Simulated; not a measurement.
A nudged elastic band was laid between two geometries of AlFH4N2 + CH4 (13 atoms, charge 0, multiplicity 1).

Method: RKS B3LYP-D4/6-31G*.

| Quantity | Value |
| --- | --- |
| movable images | 7 |
| climbing image | yes |
| spring | 5.0 eV/Å² |
| optimiser | quadratic models (default) |
| start path | through a guess of the saddle point |
| force threshold | 0.05 eV/Å |
| iteration limit | 60 |
| end points | relaxed |

First end point:

```xyz
13
Properties=species:S:1:pos:R:3
Al -0.629 1.021 0.171
F -0.819 1.268 -1.463
N 0.659 1.907 1.006
N -1.757 -0.059 1.009
H 0.552 -0.700 -1.744
C 0.932 -1.545 -1.163
H 0.866 1.847 1.994
H 1.303 2.537 0.547
H -2.512 -0.556 0.554
H -1.768 -0.233 2.005
H 0.255 -1.753 -0.329
H 0.989 -2.426 -1.810
H 1.929 -1.310 -0.777
```

Last end point:

```xyz
13
Properties=species:S:1:pos:R:3
Al -0.106 0.201 0.261
F -0.491 0.978 -1.704
N 0.794 1.572 0.983
N -1.733 -0.185 0.908
H -0.206 0.173 -2.116
C 0.857 -1.279 -0.656
H 0.501 2.062 1.818
H 1.648 1.980 0.626
H -2.115 -1.121 0.952
H -2.363 0.466 1.358
H 1.008 -2.085 0.077
H 0.345 -1.767 -1.504
H 1.860 -0.993 -1.003
```

**Question.** What changes between the two ends?

**Answer.** Bonds broken: H5–C6. Bonds formed: Al1–C6, F2–H5. AlFH4N2 + CH4 becomes CH8AlFN2.

**Question.** Give the energies along the band, and the barrier.

**Answer.** The forces met the threshold. The highest image is number 6 of 0 to 8, 2.22 eV above the first end and 0.03 eV above the last; the last end lies 2.18 eV above the first. A vibrational analysis at the climbing image gives one clearly imaginary mode, 282i cm⁻¹: a first-order saddle point. The orbitals stay closed-shell, which can raise the energy where a bond breaks towards radicals; this wasn't checked here.

```csv
image,path coordinate (Å),energy (eV),H5–C6 (Å),Al1–C6 (Å),F2–H5 (Å)
0,0.00,0.00,1.09,3.29,2.41
1,0.49,0.02,1.09,3.18,2.32
2,0.98,0.08,1.09,3.04,2.21
3,1.47,0.20,1.09,2.86,2.04
4,1.96,0.51,1.11,2.54,1.77
5,2.44,1.61,1.29,2.21,1.39
6,2.93,2.22,1.74,2.06,1.02
7,3.58,2.19,2.16,2.00,0.96
8,4.22,2.18,2.32,1.99,0.95
```

**Question.** What is the geometry of the highest image?

**Answer.** 
```xyz
13
Properties=species:S:1:pos:R:3
Al -0.173 0.319 0.185
F -0.495 0.892 -1.699
N 0.763 1.670 0.886
N -1.648 -0.232 1.030
H -0.007 0.001 -1.744
C 0.768 -1.228 -0.792
H 0.759 1.894 1.873
H 1.423 2.260 0.396
H -2.041 -1.161 0.952
H -2.279 0.371 1.540
H 0.414 -2.071 -0.184
H 0.671 -1.597 -1.828
H 1.844 -1.119 -0.616
```

**Question.** What are the harmonic wavenumbers there?

**Answer.** 282i, 60, 108, 188, 200, 205, 245, 260, 289, 320, 330, 501, 530, 581, 662, 692, 760, 848, 949, 997, 1315, 1486, 1498, 1609, 1616, 2680, 2999, 3062, 3118, 3576, 3580, 3665, 3668 cm⁻¹.

The run took 9.2 min on 2 threads of Arm Neoverse N1, on a shared host, peak memory 0.22 GiB.
